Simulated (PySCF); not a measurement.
Compounds:
1. `Cc1occc1Cl`, C5H5ClO
2. SMILES C=CCC=C, C5H8
3. SMILES FC1=C[C@@H]2C[C@H]1C=C2Cl, C7H6ClF
4. N-Methyl-4-Piperidinol (SMILES C1N(C)CCC(O)C1)
5. SMILES CC#CC#Cc1cc(=O)c1=O, C9H4O2
6. trans-1,3-pentadiene (C=C/C=C/C, C5H8)

PySCF calculation with coordinates at the GFN2-xTB level and PBE0/pcSseg-1 with gauge-including orbitals; a single conformation, one averaged value for each set of equivalent atoms, no relativistic terms, in vacuum.

Chemical shifts δ = σref − σ; 1H (σref 31.72), 13C (σref 186.93) vs TMS, all at this level. Shifts are as computed. Against solution values, carbons near 30 ppm lie about +3 ppm off and those near 130 ppm about +5 ppm; carbons on Cl a further +6 ppm. Of 1211 compounds with measured shifts, 218 miss one by over three times the rms of a fit or turn the order of signals round; such compounds aren't used in these exercises. Carbons bonded to Cl come out too deshielded. OH and NH positions are gas-phase values without hydrogen bonding to other molecules.

**Question.** Which show a 13C signal between 160 and 185 ppm?

**Answer.** 3 (169.5: fully substituted alkene carbon).

**Question.** Which show a 1H signal above 9 ppm from a carbon-bound hydrogen?

**Answer.** 5 (9.40: hydrogen on a unsaturated ring CH).

**Question.** Which show a 13C signal above 185 ppm?

**Answer.** 3 (195.9: fully substituted alkene carbon); 5 (205.6, 200.7, 199.8, 193.2: ring carbonyl carbon, unsaturated ring carbon, unsaturated ring CH).

**Question.** Which give exactly 9 13C signals?

**Answer.** 5 (δ 205.6, 200.7, 199.8, 193.2, 137.7, 122.0, 70.4, 61.7, 7.3).

Cost: 6 timed runs behind this (PBE0/pcSseg-1 NMR shielding; inputs of 12 to 21 atoms) took 8.8 to 52 s of wall time each (median 27 s), on one thread of Arm Neoverse V2 (where recorded). Some hosts were shared, so the times are rough.
